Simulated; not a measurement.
A set of 12 reactions (group exchange), with CCSD(T)/CBS values in kJ/mol:

```
                                                                                                                                          reaction     ΔE
                                                                                                       `CCCCCCCCC` + `CC=O` → `CCCCCCCC=O` + `CCC`   -0.6
                                                                                                           `FCOCC(F)F` + `C=C` → `C=CCOCF` + `FCF`    8.1
                                                                                                 `CCCCCCCCC` + `C=CCCCC` → `C=CCCCCCCCCCC` + `CCC`    2.2
                                                                                             `OCCCCCO` + `[SiH3][TeH]` → `OC[SiH2][TeH]` + `CCCCO`  -14.4
`C[O][Zr]1234([CH3])([N](C)C)[C@H]5[C@@H]1[C@@H]2[C@@H]3[C@H]54` + CH₄ → `C[N](C)[Zr]1234([CH3])([CH3])[C@H]5[C@@H]1[C@@H]2[C@@H]3[C@H]54` + CH₃OH  205.2
                                                                                               `CCCCCCCCC` + `CCC(C)C` → `CCCC(C)C(C)C` + `CCCCCC`    0.8
                                                                                                   `CC(F)C(F)(F)F` + `CF` → `CC(F)C(F)(F)CF` + H–F  -18.1
                                                                                                               `OCCCCCO` + `CC` → `CCCCCCCO` + H₂O  -49.7
                                                                                                          `OCCCCCO` + `CCCC` → `CCCCCCCCO` + CH₃OH   11.6
                                                                                           `CC(F)C(F)(F)F` + `F[SiH3]` → `CC(F)[SiH2]F` + `FC(F)F`    2.5
                                                                          `C[SiH2]C[SiH2]F` + `[CH3][AlH2]` → `[CH3][AlH][CH2][SiH2]F` + `C[SiH3]`  -13.6
                                                                                                            `OCCCCCO` + `CCC` → `CCCCCCCO` + CH₃OH   11.4
```

Isolated molecules relaxed with PBE0-D4/def2-TZVP; ΔE leaves out vibrations. CBS: MP2 limit from def2 TZ/QZ plus the TZ coupled-cluster correction, frozen cores. This one scheme is used for every species. DFT in def2-TZVPP. def2 core potentials past Kr. For Te, Zr outer-core shells are correlated without core-valence functions, which leaves a few kJ/mol of doubt a bond. Each species was taken in one conformer, which may not be the lowest. Close contacts that the SMILES don't draw, and that count in the energies: H···Zr 2.69 Å in `C[O][Zr]1234([CH3])([N](C)C)[C@H]5[C@@H]1[C@@H]2[C@@H]3[C@H]54`.

Q: Give the mean, mean absolute and largest difference (level minus CCSD(T)/CBS, kJ/mol) for: PBE-D4, r2SCAN-D4, PBE0-D4, ωB97X-V, ωB97M-V, B2PLYP, r2SCAN, CCSD(T)/def2-TZVPP, HF/def2-QZVPP, MP2/def2-QZVPP, SCS-MP2/def2-QZVPP, HF/CBS(def2), MP2/CBS(def2), CCSD/CBS(def2). (Estimate.)

A: the program gave:
```csv
level,mean,mean absolute,largest
PBE-D4,0.4,4.8,12.7
r2SCAN-D4,2.8,4.3,16.7
PBE0-D4,0.8,3.5,11.9
ωB97X-V,3.4,3.6,13.2
ωB97M-V,2.4,2.6,11.2
B2PLYP,3.0,5.2,14.2
r2SCAN,3.3,5.2,18.3
CCSD(T)/def2-TZVPP,1.7,1.8,5.8
HF/def2-QZVPP,7.2,9.0,31.1
MP2/def2-QZVPP,-1.1,2.1,-5.5
SCS-MP2/def2-QZVPP,0.5,1.4,-3.7
HF/CBS(def2),7.1,9.0,31.2
MP2/CBS(def2),-1.8,2.4,-7.1
CCSD/CBS(def2),0.5,1.1,-2.8
```

The largest T1 diagnostic in the set is 0.014, for `C[O][Zr]1234([CH3])([N](C)C)[C@H]5[C@@H]1[C@@H]2[C@@H]3[C@H]54` (customary mark 0.02).

CCSD(T)/CBS is a level of theory with its own doubt, and the functionals carry their triple-zeta basis error, so these figures describe this set and don't rank the functionals.

Wall-clock times of runs on species here (2 to 36 atoms): PBE0-D4/def2-TZVPP single point (37 runs), 0.15 to 21 s each on 2 to 11 threads, plus one NVIDIA H100 GPU for 14 of the runs; r2SCAN-D4/def2-TZVPP single point (37 runs), 0.45 to 22 s each on 2 to 11 threads, plus one NVIDIA H100 GPU for 14 of the runs; wB97X-V/def2-TZVPP single point (37 runs), 0.4 to 19 s each on 2 to 11 threads, plus one NVIDIA H100 GPU for 14 of the runs; MP2/def2-QZVPP single point (24 runs), 3.5 to 39 s each on 2 to 11 threads, plus one NVIDIA H100 GPU for 15 of the runs; PBE0-D4/def2-TZVP relaxation (37 runs), 0.76 to 91 s each on 2 to 11 threads, plus one NVIDIA H100 GPU for 14 of the runs; CCSD(T)/def2-TZVPP single point (37 runs), 0.25 s to 16 min each on 2 to 11 threads, plus one NVIDIA H100 GPU for 15 of the runs. They ran on various AMD EPYC, Arm Neoverse and Intel Xeon processors (where recorded). Some hosts and some GPUs were shared, and the program was a development build.
